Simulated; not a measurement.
Be(CN)2 (BeC2N2). Total charge 0; triplet. Geometry B3LYP-D4/def2-TZVP, that of the neutral singlet; atoms count from 1.

```xyz
5

Be    0.0016    0.0079   -0.0032
C     0.1671    0.5878    1.5256
N     0.2781    0.9902    2.6018
C    -0.1646   -0.5827   -1.5279
N    -0.2823   -1.0031   -2.5964
```

At PBE0-D4/def2-TZVP a singlet of charge 0 lies 5.33 eV below the triplet at the same geometry.

Problem. Estimate the Mulliken populations from the PBE0/def2-TZVP orbitals of the program.

Solution. 
```csv
atom,charge (e),spin (α − β)
Be1,0.26,0.37
C2,-0.08,0.72
N3,0.07,0.90
C4,-0.24,-0.05
N5,-0.02,0.07
```
Mulliken values and Mayer orders depend strongly on the basis.

Problem. Where does the spin sit?

Solution. Summed by element: Be 0.37, C 0.67, N 0.97, of 2 unpaired in all. Largest on single atoms: N3 0.90, C2 0.72, Be1 0.37.

Problem. And the Mayer bond orders between bonded heavy atoms (over 0.3)?

Solution. Be1–C2 1.20 (1.64 Å); Be1–C4 0.97 (1.64 Å); C2–N3 1.97 (1.15 Å); C4–N5 2.85 (1.15 Å).
